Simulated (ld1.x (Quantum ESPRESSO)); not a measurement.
## Building the TM potential for protactinium (PBEsol, scalar-relativistic).

ld1.x (Quantum ESPRESSO) 7.5 input, shortened:

```
&input
   title='Pa', zed=91., rel=1, dft='PBESOL', iswitch=3,
   config='[Rn] 5f2 6d1 7s0 7p0'
 /
 &inputp
   pseudotype=2, tm=.true., lloc=0,
   nlcc=.true., new_core_ps=.true.
 /
4
6P  2  1   6.00   0.00  2.30  2.30  0.0
6D  3  2   1.00   0.00  3.60  3.60  0.0
5F  4  3   2.00   0.00  1.16  1.16  0.0
6S  1  0   2.00   0.00  2.05  2.05  0.0
 &test
   configts(1)='5f2 6s2 6p6 6d1 7s0 7p0'
 /
```

Poles of the logarithmic derivatives, all-electron (AE) and pseudo (PS). s: poles at -0.2, 4.2 (AE) and -0.4, 3.0 (PS) Ry. p: poles at -2.6, 0.9 (AE) and -2.6, 0.7, 4.7 (PS) Ry. d: poles at -0.7, 2.6 (AE) and -0.7, 2.3 (PS) Ry. f: poles at -1.1, 1.3 (AE) and -1.1, 1.3 (PS) Ry. Test radius 3.89 bohr.

* Cutoffs needed: 120 Ry and 160 Ry (the cutoffs (Ry, on a coarse ladder) from which the occupation-weighted sum of valence levels, in a spherical-Bessel basis at the reference potential, stays within 10 and 1 mRy of its value at 400 Ry)
* Ghost test: no extra level below or beside the all-electron valence levels (p, d, f, s tested) (spherical-Bessel basis up to 400 Ry, 20 bohr box)
* Configuration tests: 4 of 7 tests not solved or not reliable; not counted: 5f2 6s2 6p6 6d1.5 7s1.5 7p0 (pseudo-atom not self-consistent, printed error -1130 eV); 5f2 6s2 6p6 6d1 7s1 7p1 (pseudo-atom not self-consistent, printed error -1127 eV); 5f2 6s2 6p6 6d1 7s2 7p0 (pseudo-atom not self-consistent, printed error -1112 eV); 1 more

Run time: the run behind this took 9.7 s (wall time) on one thread (processor not recorded).
